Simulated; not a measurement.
No I, 102 electrons, occupied as [Rn] 5f13.5 6d0.5 7s2 (fractional occupations, a model configuration).

Calculated with a radial shooting solver on a logarithmic mesh with Libxc functionals: scalar-relativistic Kohn-Sham, PBEsol, spin-unpolarised, spherical densities, finite nucleus; Fermi nuclear charge, rms radius 5.9 fm (estimated from 0.836 A^(1/3) + 0.57 fm).

Energy parts (hartree):
| part | energy |
|---|---|
| total | -36533.1724 |
| kinetic | 45139.8632 |
| electron-nucleus | -94507.7210 |
| Hartree | 13397.8045 |
| exchange-correlation | -563.1191 |

Orbitals (lengths in bohr, moments of r in powers of bohr; r(90%) holds 90 % of the orbital's charge):
orbital  occ.  eigenvalue (hartree)   <1/r>  r(90%)
1s          2             -5508.525   149.8  0.0218
2s          2             -1073.339   35.38  0.0765
2p          6             -854.6534   27.62  0.0770
3s          2             -279.5906   12.88   0.186
3p          6             -220.2658   10.75   0.199
3d         10             -176.7901   9.832   0.188
4s          2             -75.27763   5.650   0.386
4p          6             -55.98567   4.813   0.427
4d         10             -39.42014   4.336   0.450
4f         14             -22.87938   3.996   0.451
5s          2             -17.46649   2.630   0.768
5p          6             -11.23174   2.219   0.881
5d         10              -5.50167   1.867    1.04
5f       13.5              -0.31555   1.296    1.66
6s          2              -2.43381   1.109    1.71
6p          6              -1.01715  0.8361    2.26
6d        0.5              -0.03338  0.3743    6.30
7s          2              -0.17311  0.3451    5.36

The highest occupied level is 6d at -0.908 eV. The density falls to 0.001 e/bohr^3 at r = 5.01 bohr.

Time and hardware: the run behind this took 0.25 s of wall time on one thread (processor not recorded).
